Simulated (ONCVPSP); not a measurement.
# Which change was made? (Pu, ONCV)

ONCVPSP 4.0.1 input, shortened (lines: element, Z, core and valence counts, functional; n l f; lmax; l rc ep ncon nbas qcut; lloc lpopt rc5 dvloc0; l nproj debl; icmod fcfact rcfact), LDA (Perdew-Zunger), scalar-relativistic:

```
  Pu 94.00   14    3        3      upf
    1    0    2.00
    2    0    2.00
    2    1    6.00
    3    0    2.00
    3    1    6.00
    3    2   10.00
    4    0    2.00
    4    1    6.00
    4    2   10.00
    4    3   14.00
    5    0    2.00
    5    1    6.00
    5    2   10.00
    6    0    2.00
    5    3    6.00
    6    1    6.00
    7    0    2.00
    3
    0    3.45    0.00    3    6    1.70
    1    1.95    0.00    3    6    3.60
    2    3.55    0.38    3    6    3.10
    3    1.25    0.00    4    8    8.50
    4    5    1.00    1.00
    0    2    2.70
    1    1    1.90
    2    3    3.30
    3    2    3.70
    3    4.50    1.65
```

In the d channel the program set the typed energies aside and used -0.055, 3.245, 6.545 Ha.

Cutoffs, loose and tight: the cutoffs (Ha) at which the residual kinetic energy of the hardest occupied pseudo-wave falls to 1 and 0.1 mHa per electron. They do not see the model core or the augmentation charge, which bear on the density cutoff. Test errors are all-electron minus pseudo excitation energies from the reference, over the configurations 5f6 6p6 7s1; 5f6 6p6 7s0; 5f5 6p6 7s0; 5f6 6p5 7s2; variants that change the core or the reference have their own tests. The largest error is taken over the tests solved by every variant that gives reliable tests at all, those not shown here included: 5f6 6p5 7s2; 5f6 6p6 7s0; 5f6 6p6 7s1.

The base gives: outcome: generated, projector energies reset by the program; cutoff, loose: 156 Ha; cutoff, tight: 180 Ha; bound ghosts: s, p, d, f; GHOST(+) flags above zero: s; largest test error (meV): -73.

**Question.** After one change the result is: outcome: generated, projector energies reset by the program; cutoff, loose: 192 Ha; cutoff, tight: 219 Ha; bound ghosts: s, p; GHOST(+) flags above zero: s, d, f; largest test error (meV): -80. Which change was it?
A. all radii but the core radius scaled by about 0.92 (s 3.16, p 1.78, d 3.26, f 1.14 bohr); local potential polynomial inside 0.92 bohr (lpopt 5, dvloc0 1 Ha)
B. all radii but the core radius scaled by about 1.25 (s 4.30, p 2.42, d 4.42, f 1.56 bohr); local potential polynomial inside 1.24 bohr (lpopt 5, dvloc0 1 Ha)
C. all radii but the core radius scaled by about 0.77 (s 2.66, p 1.50, d 2.74, f 0.96 bohr); local potential polynomial inside 0.78 bohr (lpopt 5, dvloc0 1 Ha)

**Answer.** A. The others give: all radii but the core radius scaled by about 1.25 (s 4.30, p 2.42, d 4.42, f 1.56 bohr); local potential polynomial inside 1.24 bohr (lpopt 5, dvloc0 1 Ha) → outcome: generated, projector energies reset by the program; cutoff, loose: 40 Ha; cutoff, tight: 105 Ha; bound ghosts: s, p; GHOST(+) flags above zero: d; largest test error (meV): -278 | all radii but the core radius scaled by about 0.77 (s 2.66, p 1.50, d 2.74, f 0.96 bohr); local potential polynomial inside 0.78 bohr (lpopt 5, dvloc0 1 Ha) → outcome: failed: ERROR pspot: first pseudo wave function has node, program will stop.

Cost: 4 timed runs behind this (1 unconverged or failed) lasted 1.8 to 5.2 s of wall time each, on one thread (processor not recorded).
